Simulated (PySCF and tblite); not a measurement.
The numbers below are computed, except where a source is named.
System: [Pt(C2H4)Cl3]- (charge -1), with the starting minimum (Å):

```
 1 Pt   -1.050    0.002   -0.009
 2 C     0.961   -0.007    0.707
 3 C     0.970    0.006   -0.699
 4 H     1.123    0.921    1.262
 5 H     1.121   -0.945    1.245
 6 H     1.137   -0.923   -1.252
 7 H     1.139    0.943   -1.235
 8 Cl   -0.991    2.371    0.013
 9 Cl   -3.405    0.004   -0.025
10 Cl   -0.996   -2.368   -0.029
```

Two runs for the rotation of the η² ligand (C2, C3) about its axis to Pt1 on the same B3LYP-D3(BJ)/def2-SVP geometries. The first, PBE/pcSseg-1 (def2-TZVP on Pt) + D3(BJ), gave a barrier of 17.1 kcal/mol. The second was started with:

```json
{"job": {"kind": "nmr", "xc": "PBE", "basis": {"default": "pcSseg-1", "Pt": "def2-TZVP"}, "scf": {"max_cycle": 2}, "pop": false}, "charge": -1, "multiplicity": 1}
```

```
final grid: 94736 points
cycle   1  E = -1577.2341709382  dE = -1.444e+01  |g| = 1.879e+00  |ddm| = 8.244e+00
cycle   2  E = -1560.1703773969  dE =  1.706e+01  |g| = 5.549e+00  |ddm| = 2.647e+01
SCF not converged, last energy = -1560.1703773969
```

Question: What is wrong with the second run, and what did it give?

Answer: Its fault: too few SCF cycles. The SCF did not converge, so its numbers are no result; the barrier from its energies is 352.6 kcal/mol, off by 335.5.

Cost: of two timed runs behind this (inputs of 10 atoms; 1 unconverged or failed), the shorter lasted 4.8 min of wall time and the longer 5.1 min, on one thread of Arm Neoverse N1. The hosts were shared, so the times are rough.
